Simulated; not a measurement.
`F[CH](F)[InH2]` → `[CH]F` + `[F][InH2]`  (formal loss of a carbene)

Isolated molecules relaxed with PBE0-D4/def2-TZVP; ΔE leaves out vibrations. CBS: MP2 limit from def2 TZ/QZ plus the TZ coupled-cluster correction, frozen cores. This one scheme is used for every species. DFT in def2-TZVPP. Elements past krypton have def2 core potentials. For In outer-core shells are correlated without core-valence functions, which leaves a few kJ/mol of doubt a bond.

CCSD(T)/CBS gives +52.1 kcal/mol.

(1) Another level gave +58.4 kcal/mol. Which?
A. RPA@PBE/def2-TZVPP
B. PBE/def2-TZVPP
C. PBE-QIDH/def2-TZVPP
D. B2PLYP/def2-TZVPP

(2) What do rigid-rotor, harmonic-oscillator terms from PBE0-D4/def2-TZVP frequencies (298.15 K, 1 bar) make of the CCSD(T)/CBS value? (Best estimate.)

Largest T1 diagnostic among the species: 0.018.

Results:

(1) B. PBE 58.4, B2PLYP 53.0, PBE-QIDH 59.5, RPA@PBE/def2-TZVPP 47.9 kcal/mol.

(2) The calculation gave: ΔZPE = -4.4 kcal/mol, ΔH = +48.6 kcal/mol, ΔS = 143 J/(mol·K), ΔG = +38.4 kcal/mol. Modes under 50 cm⁻¹ make the entropy rough.

From BLYP to BHLYP (50 % exact exchange), in def2-TZVPP and without D4, ΔE moves by +3.6 kcal/mol. In def2-TZVPP, CCSD(T) changes the Hartree–Fock value by +10.5 kcal/mol (the triples alone add +0.8 kcal/mol) and MP2 changes it by +15.0 kcal/mol.

CCSD(T)/CBS has its own doubt, a few kJ/mol and more with outer-core shells, so smaller differences from it don't rank the levels.

Wall times of runs on species here (3 to 7 atoms): PBE0-D4/def2-TZVPP single point (3 runs), 0.71 to 2.5 s each; CCSD(T)/def2-TZVPP single point (3 runs), 1.8 to 95 s each; PBE0-D4/def2-TZVP relaxation (3 runs), 6 s to 1.8 min each; PBE0-D4/def2-TZVP vibrational analysis (3 runs), 5.5 to 99 s each. They ran on 2 threads of Arm Neoverse V2 (where recorded). Some hosts were shared, so the times are rough. The program was a development build.
